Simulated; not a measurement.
Program: an electronic-structure code.

input.yaml

```yaml
crystal:
  periodic: [false, false, false]
  atoms:
    - { symbol: Mo, position_ang: [-0.322659, -0.327032, -0.129251] }
    - { symbol: Cl, position_ang: [-0.365245, -0.36023, 2.146287] }
    - { symbol: F, position_ang: [1.510382, -0.31829, -0.142601] }
    - { symbol: F, position_ang: [-0.3316, 1.505987, -0.150568] }
    - { symbol: F, position_ang: [-2.154559, -0.335769, -0.206456] }
    - { symbol: F, position_ang: [-0.313216, -2.159243, -0.19869] }
    - { symbol: F, position_ang: [-0.291238, -0.303205, -1.968923] }
    - { symbol: H, position_ang: [2.357253, 2.436264, 1.503473] }
    - { symbol: H, position_ang: [2.263482, 2.31232, 2.248726] }
magnetization:
  spin_polarized: true
  initial_magnetization: 1
basis:
  gaussian: { orbitals: def2-SVP }
hamiltonian:
  xc: b3lyp
neb:
  order_check: false
  images: 9
  f_tol: 0.05
  max_iterations: 8
  final_atoms:
    - { symbol: Mo, position_ang: [-0.09190169, 0.20282315, -0.3866051] }
    - { symbol: Cl, position_ang: [0.83982924, 0.4045403, 3.12122465] }
    - { symbol: F, position_ang: [1.70372861, 0.16012462, 0.0566745] }
    - { symbol: F, position_ang: [-0.91555699, 1.53030289, -1.37208937] }
    - { symbol: F, position_ang: [-1.67506667, 0.26919636, 0.54412432] }
    - { symbol: F, position_ang: [-0.13818169, -1.55006196, 0.17595174] }
    - { symbol: F, position_ang: [0.48037408, -0.27372731, -2.0703509] }
    - { symbol: H, position_ang: [0.20615236, 1.55287957, 0.53708119] }
    - { symbol: H, position_ang: [1.94322274, 0.15472436, 2.49598597] }
  initial_path:
    images:
      - { positions_ang: [[-0.322659, -0.327032, -0.129251], [-0.365245, -0.36023, 2.146287], [1.510382, -0.31829, -0.142601], [-0.3316, 1.505987, -0.150568], [-2.154559, -0.335769, -0.206456], [-0.313216, -2.159243, -0.19869], [-0.291238, -0.303205, -1.968923], [2.357253, 2.436264, 1.503473], [2.263482, 2.31232, 2.248726]] }
      - { positions_ang: [[-0.25851148, -0.2619902, -0.10281682], [-0.28981634, -0.28551664, 2.24959776], [1.5619165, -0.25518163, -0.11533496], [-0.26548973, 1.5584192, -0.12188886], [-2.07802666, -0.26879477, -0.16274268], [-0.25113163, -2.0817532, -0.15634958], [-0.23521384, -0.24494611, -1.92854389], [2.14116122, 2.21482621, 1.32286025], [2.02771194, 2.07573914, 2.11721579]] }
      - { positions_ang: [[-0.19436395, -0.1969484, -0.07638264], [-0.21438767, -0.21080329, 2.35290852], [1.61345101, -0.19207326, -0.08806892], [-0.19937946, 1.6108514, -0.09320972], [-2.00149431, -0.20182054, -0.11902936], [-0.18904725, -2.00426341, -0.11400916], [-0.17918968, -0.18668721, -1.88816479], [1.92506945, 1.99338842, 1.1422475], [1.79194187, 1.83915828, 1.98570558]] }
      - { positions_ang: [[-0.13021643, -0.1319066, -0.04994846], [-0.13895901, -0.13608993, 2.45621928], [1.66498551, -0.12896489, -0.06080288], [-0.13326918, 1.66328361, -0.06453058], [-1.92496197, -0.13484631, -0.07531605], [-0.12696288, -1.92677361, -0.07166874], [-0.12316552, -0.12842832, -1.84778568], [1.70897767, 1.77195064, 0.96163475], [1.55617181, 1.60257742, 1.85419537]] }
      - { positions_ang: [[-0.06606891, -0.0668648, -0.02351428], [-0.06353034, -0.06137657, 2.55953004], [1.71652001, -0.06585652, -0.03353684], [-0.06715891, 1.71571581, -0.03585144], [-1.84842962, -0.06787208, -0.03160273], [-0.0648785, -1.84928381, -0.02932833], [-0.06714136, -0.07016942, -1.80740658], [1.4928859, 1.55051285, 0.78102199], [1.32040174, 1.36599656, 1.72268516]] }
      - { positions_ang: [[-0.00192138, -0.001823, 0.0029199], [0.01189832, 0.01333679, 2.6628408], [1.76805451, -0.00274815, -0.0062708], [-0.00104864, 1.76814801, -0.0071723], [-1.77189728, -0.00089785, 0.01211059], [-0.00279413, -1.77179401, 0.01301209], [-0.0111172, -0.01191053, -1.76702747], [1.27679412, 1.32907506, 0.60040924], [1.08463168, 1.12941569, 1.59117495]] }
      - { positions_ang: [[-0.01991745, 0.03910623, -0.0749851], [0.1774845, 0.09157749, 2.75451757], [1.75518933, 0.0298264, 0.00631826], [-0.18395031, 1.72057899, -0.28015572], [-1.75253116, 0.05312099, 0.11851333], [-0.02987164, -1.7274476, 0.04560002], [0.08718106, -0.06427389, -1.82769216], [1.06266577, 1.37383596, 0.58774363], [1.25634989, 0.93447743, 1.77213716]] }
      - { positions_ang: [[-0.03791351, 0.08003546, -0.1528901], [0.34307069, 0.16981819, 2.84619434], [1.74232415, 0.06240096, 0.01890732], [-0.36685198, 1.67300996, -0.55313913], [-1.73316504, 0.10713983, 0.22491608], [-0.05694915, -1.68310119, 0.07818795], [0.18547931, -0.11663724, -1.88835684], [0.84853742, 1.41859687, 0.57507802], [1.4280681, 0.73953916, 1.95309936]] }
      - { positions_ang: [[-0.05590957, 0.12096469, -0.2307951], [0.50865687, 0.2480589, 2.93787111], [1.72945897, 0.09497551, 0.03149638], [-0.54975365, 1.62544094, -0.82612254], [-1.71379892, 0.16115867, 0.33131883], [-0.08402666, -1.63875478, 0.11077588], [0.28377757, -0.1690006, -1.94902153], [0.63440906, 1.46335777, 0.56241241], [1.59978632, 0.5446009, 2.13406156]] }
      - { positions_ang: [[-0.07390563, 0.16189392, -0.3087001], [0.67424306, 0.3262996, 3.02954788], [1.71659379, 0.12755007, 0.04408544], [-0.73265532, 1.57787191, -1.09910596], [-1.69443279, 0.21517752, 0.43772157], [-0.11110417, -1.59440837, 0.14336381], [0.38207583, -0.22136395, -2.00968621], [0.42028071, 1.50811867, 0.5497468], [1.77150453, 0.34966263, 2.31502376]] }
      - { positions_ang: [[-0.09190169, 0.20282315, -0.3866051], [0.83982924, 0.4045403, 3.12122465], [1.70372861, 0.16012462, 0.0566745], [-0.91555699, 1.53030289, -1.37208937], [-1.67506667, 0.26919636, 0.54412432], [-0.13818169, -1.55006196, 0.17595174], [0.48037408, -0.27372731, -2.0703509], [0.20615236, 1.55287957, 0.53708119], [1.94322274, 0.15472436, 2.49598597]] }
```

Command:

```bash
$ dft run input.yaml --threads 4 --pin off --max-ram 5120MiB --backend cpu --events-out ev --progress --plain --runs-dir out
```

Q: Does this input run?

A: The input was rejected before any iteration.

```
Error: a molecule whose nuclei and cores have a total charge of 78 cannot have a net charge of 0 together with 1 unpaired electrons
```

Time and hardware: the B3LYP/def2-SVP path search behind this (9 atoms in its input) lasted 0.03 s of wall time on 4 threads of Arm Neoverse V2. The host was shared, and the program was a development build.
